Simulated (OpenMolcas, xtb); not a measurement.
How methods differ on C2H5FNSi (SMILES C=C[Si](N)F)

C2H5FNSi: 10 atoms, total charge 0, spin state doublet. SMILES: `C=C[Si](N)F`. The coordinates come from a PBE0-D4/def2-TZVP relaxation. This is one conformer, not always the lowest.

```xyz
10

C    -0.7383    1.1812   -0.9419
C    -0.6742   -0.1504   -0.9170
Si    0.6660   -1.0766   -0.0462
N     1.1603   -0.1870    1.3167
F     0.0867   -2.5443    0.2863
H    -1.5125    1.7116   -1.4891
H    -0.0139    1.7954   -0.4146
H    -1.4083   -0.7215   -1.4822
H     2.0166   -0.3825    1.8061
H     0.5009    0.3229    1.8849
```

Each level gives the energy change with the C2–Si3 bond stretched from 1.847 to 2.401 Å (eV). The values are calculated.

```csv
level,kind,program,value (eV),less CCSD(T)/6-31G*,CPU time (all runs)
GFN2-xTB,semi-empirical,xtb,1.23,-0.09,—
UHF/6-31G* (spherical functions),Hartree–Fock,OpenMolcas,1.51,+0.19,29 s
USVWN5/6-31G* (spherical functions),LDA,OpenMolcas,1.37,+0.05,89 s
UBLYP/6-31G* (spherical functions),GGA,OpenMolcas,1.08,-0.24,2.2 min
UM06-L/6-31G* (spherical functions),meta-GGA,OpenMolcas,1.33,+0.01,1.9 min
UM06-2X/6-31G* (spherical functions),hybrid meta-GGA,OpenMolcas,1.42,+0.10,1.8 min
ROCCSD(T)/6-31G* (spherical functions),coupled cluster or CI,OpenMolcas,1.32,0.00,3 min
```

Differences are taken from ROCCSD(T)/6-31G* (spherical functions) for orientation; it has basis-set and higher-order errors of its own. The first shape isn't each level's own minimum. The values span 1.08 to 1.51 eV. Spin contamination of the reference (⟨S²⟩ at least 0.1 too high) touches UHF/6-31G*. Times are those of the runs behind each value, whatever else they computed, on shared processors of several kinds: orders of magnitude only.
